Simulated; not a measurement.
CH5AsOS, SMILES `O[AsH]CS`, relaxed with RKS PBE-D4/def2-SVP in the Gaussian-basis code of the program from a rough embedded geometry. The force threshold is 0.03 eV/Å; the program also tests the step.

Charge 0, multiplicity 1.

Start:

```xyz
9

O    -0.995   -1.407    0.696
As   -0.255    0.161    1.142
C     0.602    0.262   -0.622
S    -0.582    0.817   -1.871
H    -1.462   -1.742    1.563
H     0.983   -0.528    1.799
H     1.087   -0.665   -0.872
H     1.420    1.099   -0.562
H    -0.799    2.002   -1.272
```

```
         step  energy (eV)  largest force (eV/Å)  largest move (Å)
            1  -74811.0275                 3.240             0.000
            2  -74811.2709                 1.096             0.193
            3  -74811.3162                 2.142             0.168
            4  -74811.4049                 0.714             0.200
            5  -74811.4236                 0.259             0.064
            6  -74811.4270                 0.396             0.065
            7  -74811.4296                 0.456             0.062
            8  -74811.4345                 0.347             0.061
 9 (rejected)  -74811.4279                 0.412             0.128
           10  -74811.4383                 0.085             0.064
           11  -74811.4404                 0.025             0.097
12 (rejected)  -74811.4373                 0.610             0.146
           13  -74811.4411                 0.126             0.071
           14  -74811.4413                 0.113             0.028
           15  -74811.4417                 0.087             0.038
           16  -74811.4419                 0.031             0.031
           17  -74811.4421                 0.017             0.036
           18  -74811.4422                 0.059             0.043
           19  -74811.4422                 0.009             0.011
```

End:

```xyz
9

O    -0.859   -1.493    1.052
As   -0.039    0.120    1.314
C     0.665    0.308   -0.553
S    -0.734    0.615   -1.693
H    -1.750   -1.279    0.711
H     1.244   -0.540    1.875
H     1.089   -0.666   -0.863
H     1.449    1.088   -0.638
H    -1.064    1.846   -1.205
```

Run time 27 s (4 threads of a server CPU on a shared host); peak host memory 0.16 GiB.
